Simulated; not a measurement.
`C=CB(C)Cl` → `C/C=C\BCl`  (isomerisation)

Calculated with an electronic-structure code (gas phase, PBE0-D4/def2-TZVP geometries, no zero-point term in ΔE). CBS: MP2 limit from def2 TZ/QZ plus the TZ coupled-cluster correction, frozen cores. Each species was taken in one conformer, which may not be the lowest.

```
    species  CCSD(T)/CBS(def2) energy (Eh)
`C=CB(C)Cl`                     -602.37873
`C/C=C\BCl`                     -602.36404
```

(1) Work out ΔE.

Largest T1 diagnostic among the species: 0.012.

Answers

(1) ΔE = (-602.36404) − (-602.37873) = 0.01469 Eh = +9.2 kcal/mol.

In def2-TZVPP, CCSD(T) changes the Hartree–Fock value by +1.0 kcal/mol (the triples alone add −0.0 kcal/mol) and MP2 changes it by +1.0 kcal/mol.

Wall times of runs on species here: CCSD(T)/def2-TZVPP single point (2 runs), 1.8 to 2.2 min each. They ran on 4 threads of Arm Neoverse V1 or Arm Neoverse V2. Shared hosts; development build.
